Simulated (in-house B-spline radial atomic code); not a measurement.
Neutral rutherfordium: [Rn] 5f14 6d1 7s2 9p1 (an excited or competing configuration)

All numbers are computed (Dirac-Hartree-Fock, average of configuration; Fermi nucleus of rms radius 5.95324 fm) with a B-spline radial code for spherical atoms, not measured.

Effective charges: Z_r = [3n² - l(l+1)]/(2<r>) from the radius, Z_e = n√(-2ε) from the energy, and Slater's rules. Values are occupation-weighted means over j. An effective charge above Z reflects the relativistic contraction of the inner shells.

```csv
shell,electrons,ε (eV),<r> (bohr),Z_r,Z_e,Slater
1s,2,-158080,0.01124,133.40,107.79,103.70
2s,2,-31234,0.04624,129.76,95.83,99.85
2p,6,-25443,0.04466,111.95,86.49,99.85
3s,2,-8286,0.1213,111.28,74.03,92.75
3p,6,-6677.6,0.1273,98.20,66.46,92.75
3d,10,-5208.6,0.1188,88.37,58.70,82.85
4s,2,-2314.9,0.2612,91.90,52.18,76.25
4p,6,-1777.1,0.2837,81.07,45.72,76.25
4d,10,-1228.3,0.2963,70.88,38.01,64.85
4f,14,-736.36,0.2849,63.17,29.43,53.45
5s,2,-572.7,0.5298,70.78,32.44,46.35
5p,6,-394.05,0.5974,61.10,26.91,46.35
5d,10,-201.81,0.6936,49.74,19.26,32.85
6s,2,-97.998,1.155,46.74,16.10,14.35
6p,6,-50.863,1.442,36.75,11.60,14.35
5f,14,-34.35,0.9314,33.82,7.94,21.45
7s,2,-12.942,3.157,23.28,6.83,4.00
6d,1,-11.954,2.419,21.08,5.62,4.00
9p,1,-0.82552,24.1,5.00,2.22,1.00
```

The least bound orbital is 9p3/2 at -0.8028 eV, and it is also the most diffuse (<r> = 24.76 bohr).

Spin-orbit splittings of the orbital energies (j = l + 1/2 above j = l - 1/2 when positive): 2p 7198 eV, 3p 1725 eV, 3d 318.3 eV, 4p 481.4 eV, 4d 83.75 eV, 4f 23.53 eV, 5p 127.6 eV, 5d 19.22 eV, 6p 22.78 eV, 5f 3.223 eV, 6d 0.6696 eV, 9p 0.06805 eV.

For the 1s electron the small component carries 17.1 % of the norm, the zero-frequency Breit interaction raises the level by 793.9 eV, self-energy by 590.1 eV, and vacuum polarisation lowers it by 179.7 eV.

Cost: the run behind this needed 6.4 s (wall time) on one thread (processor not recorded).
